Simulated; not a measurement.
Th2+, 88 electrons, occupied as [Rn] 5f1.5 7s0.5 (fractional occupations, a model configuration).

Method: Dirac Kohn-Sham, PBE, spin-unpolarised, spherical densities, point nucleus; open shells are shared between the two j in proportion to 2j + 1; computed with a radial shooting solver on a logarithmic mesh with Libxc functionals.

Energy parts (hartree):
total: -26535.8509
kinetic: 32188.1917
electron-nucleus: -68169.7919
Hartree: 9905.2649
exchange-correlation: -459.5155

Orbitals (lengths in bohr, moments of r in powers of bohr; <r^-3> diverges for s and p1/2):
orbital,occ.,eigenvalue (hartree),<r^-3>
1s1/2,2,-4035.979,-
2s1/2,2,-747.7640,-
2p1/2,2,-720.3602,-
2p3/2,4,-594.1272,32620
3s1/2,2,-187.5442,-
3p1/2,2,-175.1383,-
3p3/2,4,-146.2238,8014
3d3/2,4,-126.4964,1422
3d5/2,6,-120.5666,1108
4s1/2,2,-47.33128,-
4p1/2,2,-41.78805,-
4p3/2,4,-34.33727,2085
4d3/2,4,-25.48373,345.1
4d5/2,6,-24.10652,261.9
4f5/2,6,-12.49352,63.46
4f7/2,8,-12.14250,59.55
5s1/2,2,-10.61476,-
5p1/2,2,-8.50962,-
5p3/2,4,-6.80809,474.0
5d3/2,4,-3.74316,63.33
5d5/2,6,-3.49497,47.38
5f5/2,0.642857,-0.48672,4.060
5f7/2,0.857143,-0.46579,3.676
6s1/2,2,-2.02360,-
6p1/2,2,-1.43448,-
6p3/2,4,-1.16289,73.30
7s1/2,0.5,-0.52578,-

The highest occupied level is 5f7/2 at -12.675 eV. Summed over all electrons, <r^2> = 63.59 bohr^2, which gives a Langevin (diamagnetic) susceptibility term of -50.4 x 10^-6 cm^3/mol. The density falls to 0.001 e/bohr^3 at r = 4.23 bohr.

Timing: the calculation behind this took 0.22 s on one thread (processor not recorded).
